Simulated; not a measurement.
Values are calculated unless marked as measured or tabulated.
Np LXII, configuration [Ar] 3d10 4s2 4p2 (the NIST ground configuration).

Code: a radial shooting solver on a logarithmic mesh with Libxc functionals. Model: non-relativistic Kohn-Sham, TPSS, spin-polarised, spherical densities, point nucleus; open shells are filled with parallel spins first (spin-orbit coupling, left out, can overturn this in heavy ions); meta-GGA in the generalised Kohn-Sham scheme; relativity is left out, which matters for an element this heavy.

Energy parts (eV):
total: -632033.39
kinetic: 631984.59
electron-nucleus: -1360211.07
Hartree: 104299.47
exchange-correlation: -8106.39

Orbitals (lengths in bohr, moments of r in powers of bohr; <r^-3> diverges for s and p1/2; r(max) is where P^2 peaks; r(90%) holds 90 % of the orbital's charge):
[
 {"orbital": "1s up", "occ.": "1", "eigenvalue (eV)": "-106444.0", "<r^-3>": "-", "r(max)": "0.01080", "r(90%)": "0.0289", "<r^4>": "3.134e-07"},
 {"orbital": "1s down", "occ.": "1", "eigenvalue (eV)": "-106441.2", "<r^-3>": "-", "r(max)": "0.01080", "r(90%)": "0.0289", "<r^4>": "3.134e-07"},
 {"orbital": "2s up", "occ.": "1", "eigenvalue (eV)": "-21457.19", "<r^-3>": "-", "r(max)": "0.05831", "r(90%)": "0.104", "<r^4>": "0.00004846"},
 {"orbital": "2s down", "occ.": "1", "eigenvalue (eV)": "-21456.15", "<r^-3>": "-", "r(max)": "0.05831", "r(90%)": "0.104", "<r^4>": "0.00004845"},
 {"orbital": "2p up", "occ.": "3", "eigenvalue (eV)": "-20894.35", "<r^-3>": "29210", "r(max)": "0.04513", "r(90%)": "0.0922", "<r^4>": "0.00002999"},
 {"orbital": "2p down", "occ.": "3", "eigenvalue (eV)": "-20892.17", "<r^-3>": "29200", "r(max)": "0.04513", "r(90%)": "0.0922", "<r^4>": "0.00002999"},
 {"orbital": "3s up", "occ.": "1", "eigenvalue (eV)": "-7908.999", "<r^-3>": "-", "r(max)": "0.1557", "r(90%)": "0.240", "<r^4>": "0.001408"},
 {"orbital": "3s down", "occ.": "1", "eigenvalue (eV)": "-7906.828", "<r^-3>": "-", "r(max)": "0.1557", "r(90%)": "0.239", "<r^4>": "0.001405"},
 {"orbital": "3p up", "occ.": "3", "eigenvalue (eV)": "-7645.461", "<r^-3>": "6959", "r(max)": "0.1457", "r(90%)": "0.231", "<r^4>": "0.001208"},
 {"orbital": "3p down", "occ.": "3", "eigenvalue (eV)": "-7642.678", "<r^-3>": "6958", "r(max)": "0.1457", "r(90%)": "0.231", "<r^4>": "0.001205"},
 {"orbital": "3d up", "occ.": "5", "eigenvalue (eV)": "-7167.432", "<r^-3>": "1266", "r(max)": "0.1133", "r(90%)": "0.207", "<r^4>": "0.0007508"},
 {"orbital": "3d down", "occ.": "5", "eigenvalue (eV)": "-7164.713", "<r^-3>": "1267", "r(max)": "0.1133", "r(90%)": "0.207", "<r^4>": "0.0007493"},
 {"orbital": "4s up", "occ.": "1", "eigenvalue (eV)": "-4030.655", "<r^-3>": "-", "r(max)": "0.3158", "r(90%)": "0.443", "<r^4>": "0.01709"},
 {"orbital": "4s down", "occ.": "1", "eigenvalue (eV)": "-4013.359", "<r^-3>": "-", "r(max)": "0.3159", "r(90%)": "0.444", "<r^4>": "0.01715"},
 {"orbital": "4p up", "occ.": "2", "eigenvalue (eV)": "-3910.550", "<r^-3>": "2465", "r(max)": "0.3098", "r(90%)": "0.440", "<r^4>": "0.01639"},
 {"orbital": "4p down", "occ.": "0", "eigenvalue (eV)": "-3893.762", "<r^-3>": "2468", "r(max)": "0.3097", "r(90%)": "0.440", "<r^4>": "0.01643"},
 {"orbital": "4d up", "occ.": "0", "eigenvalue (eV)": "-3702.544", "<r^-3>": "438.5", "r(max)": "0.2913", "r(90%)": "0.427", "<r^4>": "0.01423"},
 {"orbital": "4d down", "occ.": "0", "eigenvalue (eV)": "-3687.826", "<r^-3>": "440.7", "r(max)": "0.2908", "r(90%)": "0.427", "<r^4>": "0.01423"},
 {"orbital": "5s up", "occ.": "0", "eigenvalue (eV)": "-2438.607", "<r^-3>": "-", "r(max)": "0.5397", "r(90%)": "0.712", "<r^4>": "0.1173"},
 {"orbital": "5s down", "occ.": "0", "eigenvalue (eV)": "-2433.261", "<r^-3>": "-", "r(max)": "0.5400", "r(90%)": "0.712", "<r^4>": "0.1176"}
]

The highest occupied level is 4p up at -3910.6 eV. Spin moment in Bohr magnetons: 2. Virial ratio -V/T = 2.00008.

The run behind this took 0.14 s on one thread (processor not recorded).
